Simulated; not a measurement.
Values are calculated unless marked as measured or tabulated.
Ba, configuration [Xe] 6s2.

Code: a radial shooting solver on a logarithmic mesh with Libxc functionals. Model: Dirac Kohn-Sham, BLYP, spin-unpolarised, spherical densities, finite nucleus; Fermi nuclear charge, rms radius 4.8378 fm.

Energy parts (eV):
| part | energy |
|---|---|
| total | -221492.82 |
| kinetic | 236437.55 |
| electron-nucleus | -538637.42 |
| Hartree | 86119.94 |
| exchange-correlation | -5412.89 |

Orbitals (lengths in bohr, moments of r in powers of bohr):
| orbital | occ. | eigenvalue (eV) | <r^2> | <r> | <1/r> |
|---|---|---|---|---|---|
| 1s1/2 | 2 | -37230.92 | 0.0008884 | 0.02558 | 60.70 |
| 2s1/2 | 2 | -5882.357 | 0.01415 | 0.1093 | 14.25 |
| 2p1/2 | 2 | -5541.668 | 0.01041 | 0.09192 | 14.24 |
| 2p3/2 | 4 | -5159.770 | 0.01168 | 0.09792 | 12.99 |
| 3s1/2 | 2 | -1241.222 | 0.09736 | 0.2917 | 5.119 |
| 3p1/2 | 2 | -1098.147 | 0.09214 | 0.2816 | 5.032 |
| 3p3/2 | 4 | -1024.350 | 0.09989 | 0.2935 | 4.723 |
| 3d3/2 | 4 | -773.1012 | 0.08262 | 0.2644 | 4.585 |
| 3d5/2 | 6 | -757.3668 | 0.08484 | 0.2681 | 4.506 |
| 4s1/2 | 2 | -243.1538 | 0.5128 | 0.6739 | 2.103 |
| 4p1/2 | 2 | -191.1510 | 0.5528 | 0.6969 | 1.998 |
| 4p3/2 | 4 | -175.7387 | 0.5968 | 0.7243 | 1.897 |
| 4d3/2 | 4 | -90.7944 | 0.7346 | 0.7950 | 1.670 |
| 4d5/2 | 6 | -88.1769 | 0.7531 | 0.8050 | 1.645 |
| 5s1/2 | 2 | -33.3723 | 3.020 | 1.638 | 0.8087 |
| 5p1/2 | 2 | -19.8926 | 3.953 | 1.865 | 0.7040 |
| 5p3/2 | 4 | -17.8097 | 4.337 | 1.953 | 0.6682 |
| 5d3/2 | 0 | -1.9120 | 15.25 | 3.523 | 0.3784 |
| 5d5/2 | 0 | -1.7911 | 16.05 | 3.612 | 0.3692 |
| 6s1/2 | 2 | -3.0699 | 25.85 | 4.772 | 0.2641 |
| 6p1/2 | 0 | -1.1652 | 47.82 | 6.443 | 0.1946 |
| 6p3/2 | 0 | -1.0332 | 52.82 | 6.770 | 0.1850 |

The highest occupied level is 6s1/2 at -3.070 eV. The electron density at the nucleus is 3.229e+05 e/bohr^3. Summed over all electrons, <r^2> = 96.68 bohr^2, which gives a Langevin (diamagnetic) susceptibility term of -76.6 x 10^-6 cm^3/mol.

The calculation behind this took 0.2 s on one thread (processor not recorded).
